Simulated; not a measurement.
Numerical settings for the neptunium ion Np+, [Rn] 5f4 6d1 7s1. Method: scalar-relativistic Kohn-Sham, LDA (Slater exchange, Perdew-Wang correlation), spin-polarised, spherical densities, finite nucleus; open shells are filled with parallel spins first (spin-orbit coupling, left out, can overturn this in heavy ions); Fermi nuclear charge, rms radius 5.7436 fm; computed with a radial shooting solver on a logarithmic mesh with Libxc functionals. The defaults (mesh step 0.008 in ln r, mesh end at 40 bohr or more with all orbitals vanishing there, Anderson mixing 0.5 over 9 steps, residual threshold near 1e-9 with the energy settled to 1e-9 hartree or 1e-11 of itself, here a cap of 99 iterations) give E = -28733.954 hartree and 6d at -8.671 eV in 15 iterations. Run on one thread of a shared host, so times are rough (Arm Neoverse V1): 0.36 s of CPU time, 0.36 s wall, 15 iterations on 2398 mesh points. Changes against that run (0 stands for a change within the tolerance of the run):

| setting | iterations | converged | E (mhartree) | e(6d) (meV) | CPU (s) |
|---|---|---|---|---|---|
| mesh step in ln r 0.08 | 2 | no | diverged | - | 0.03 |
| mesh step in ln r 0.02 | 15 | yes | +0.00223 | 0 | 0.16 |
| mesh step in ln r 0.012 | 15 | yes | 0 | 0 | 0.25 |
| residual threshold 0.01 | 11 | yes | 0 | +0.119 | 0.3 |
| residual threshold 1e-16 | 99 | no | 0 | 0 | 0.9 |
| mixing 0.2 | 18 | yes | 0 | 0 | 0.43 |
| linear mixing, mixing 0.8 | 99 | no | +2.97e+03 | -1.91e+04 | 3.1 |
| linear mixing, mixing 0.2 | 87 | yes | 0 | 0 | 1.5 |
| mixing history 2 | 19 | yes | 0 | 0 | 0.41 |
| iteration cap 2 | 2 | no | -224 | -5.09e+03 | 0.08 |

No run marked as converged misses the energy by more than 1 mhartree. A mesh that ends early acts as a hard wall.
